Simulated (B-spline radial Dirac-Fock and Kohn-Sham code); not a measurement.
# Two-hole binding energies of Es⁴⁺

System: Es⁴⁺ in the configuration 1s2 2s2 2p6 3s2 3p6 3d10 4s2 4p6 4d10 4f14 5s2 5p6 5d10 5f9 6s2 6p6.

Input file task.json (cfg lists n, l and occupation; rrms is the nuclear radius in fm):

```json
{"items": [{
  "Z": 99,
  "q": 4,
  "cfg": [[1, 0, 2], [2, 0, 2], [2, 1, 6], [3, 0, 2], [3, 1, 6], [3, 2, 10], [4, 0, 2], [4, 1, 6], [4, 2, 10], [4, 3, 14], [5, 0, 2], [5, 1, 6], [5, 2, 10], [5, 3, 9], [6, 0, 2], [6, 1, 6]],
  "A": 252,
  "rrms": 5.8505,
  "do": ["binding", "quiet", "double"]
}]}
```

Launch: `python xray_run.py task.json out`

Level of theory: ΔSCF Dirac-Fock with Breit, self-energy and vacuum polarisation, finite nucleus, configuration average; a radial finite-basis atomic code. U is the two-hole binding energy less the two single-hole energies, the effective repulsion of the holes after relaxation. Each two-hole energy is an average over J within one jj subconfiguration.

```
          holes  E(a) (eV)  E(b) (eV)  E(ab) (eV)  U (eV)
           1s⁻²   138448.5   138448.5    279240.8  2343.8
   1s⁻¹ 2p3/2⁻¹   138448.5    20439.5           ?       ?
   2s⁻¹ 2p1/2⁻¹    26848.8    25920.8     53129.7   360.1
        2p3/2⁻²    20439.5    20439.5     41222.5   343.6
   2s⁻¹ 3p1/2⁻¹    26848.8     6623.9     33634.5   161.8
   2p1/2⁻¹ 3s⁻¹    25920.8     7045.9     33120.3   153.6
2p1/2⁻¹ 3p3/2⁻¹    25920.8     5326.6     31392.0   144.6
2p3/2⁻¹ 3p1/2⁻¹    20439.5     6623.9     27223.8   160.4
2p3/2⁻¹ 3d5/2⁻¹    20439.5     4427.9     25010.3   142.9
3d3/2⁻¹ 3d5/2⁻¹     4676.3     4427.9      9218.3   114.1
        3d5/2⁻²     4427.9     4427.9      8966.2   110.3
        4d3/2⁻²     1090.2     1090.2      2223.0    42.6
        4f7/2⁻²      604.4      604.4      1252.6    43.8
        5d3/2⁻²      202.2      202.2       426.4    22.0
```

Q: Give the missing two-hole energy and U.

A: E(ab) = 159382.5 eV and U = 494.5 eV.

Values without a named source are computed, but for edge energies of neutral atoms, which are taken from tables.
